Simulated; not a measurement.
Reactions of `N#[C][GeH]([C]#N)[C]#N`.

Program: an electronic-structure code. Geometries: PBE0-D4/def2-TZVP. ΔE: electronic, gas phase. CCSD(T)/CBS adds triple-zeta CCSD(T) − MP2 to the extrapolated MP2 energy (def2 sets, frozen cores). This one scheme is used for every species, atoms too. For atomizations the MP2-based limit and the directly extrapolated one differ by several kJ/mol either way, and by 10 to 25 for some Ge, Se and Sn compounds, so smaller differences from it don't rank the levels. DFT in def2-TZVPP. Open shells (•) are unrestricted, without spin–orbit coupling. Spin–orbit coupling would lower the free atoms: a little for C; clearly for Ge. def2 core potentials past Kr. Bonds to Ge, Sn are less sure, by a few kJ/mol each and by 10 to 20 or more in all where they break to atoms, as the def2 sets lack core-valence functions. Scalar relativity is left out up to krypton. Each species was taken in one conformer, which may not be the lowest.

```tsv
reaction	PBE0-D4 (kcal/mol)
`N#[C][GeH]([C]#N)[C]#N` + `N#[C][SnH2][C]#N` → `N#[C][SnH]([C]#N)[C]#N` + `N#[C][GeH2][C]#N`	-0.7
`N#[C][GeH]([C]#N)[C]#N` + CH₃OH → `COC#N` + `N#[C][GeH2][C]#N`	11.4
`N#[C][GeH]([C]#N)[C]#N` + `N#CC(N)O[SiH3]` → `N#[C][Ge]([C]#N)([C]#N)[C]#N` + `NCO[SiH3]`	-1.9
`N#[C][GeH]([C]#N)[C]#N` + `C1=CCCC1` → `N#[C][GeH2][C]#N` + `N#CC1=CCCC1`	-6.8
`N#[C][GeH]([C]#N)[C]#N` + `N#[C][SnH]([F])[F]` → `N#[C][Sn]([F])([F])[C]#N` + `N#[C][GeH2][C]#N`	1.9
`N#[C][GeH]([C]#N)[C]#N` + H₂ → `N#[C][GeH2][C]#N` + `C#N`	-6.9
`N#[C][GeH]([C]#N)[C]#N` + `O=CO` → `N#COC=O` + `N#[C][GeH2][C]#N`	25.3
`N#[C][GeH]([C]#N)[C]#N` + `[AlH3]` → `N#[C][GeH2][C]#N` + `N#[C][AlH2]`	-19.5
`N#[C][GeH]([C]#N)[C]#N` → 3 C• + Ge• + H• + 3 N•	899.7
```

Task: Give the CCSD(T)/CBS values in the same order. (Estimate.)

Result: Computed: -2.5, 16.1, -4.1, -3.6, 0.3, -6.4, 28.8, -20.1, 895.2 kcal/mol.

Largest T1 diagnostic: 0.017, for `N#COC=O`.

Wall-clock times of runs on species here (2 to 14 atoms): PBE0-D4/def2-TZVPP single point (19 runs), 0.05 to 5.5 s each on 2 to 4 threads, plus one NVIDIA H100 GPU for 2 of the runs; PBE0-D4/def2-TZVP vibrational analysis (19 runs), 0.15 s to 4 min each on 2 to 4 threads, plus one NVIDIA H100 GPU for 3 of the runs. They ran on various AMD EPYC, Arm Neoverse and Intel Xeon processors (where recorded). Some hosts and some GPUs were shared, so the times are rough. The program was a development build.
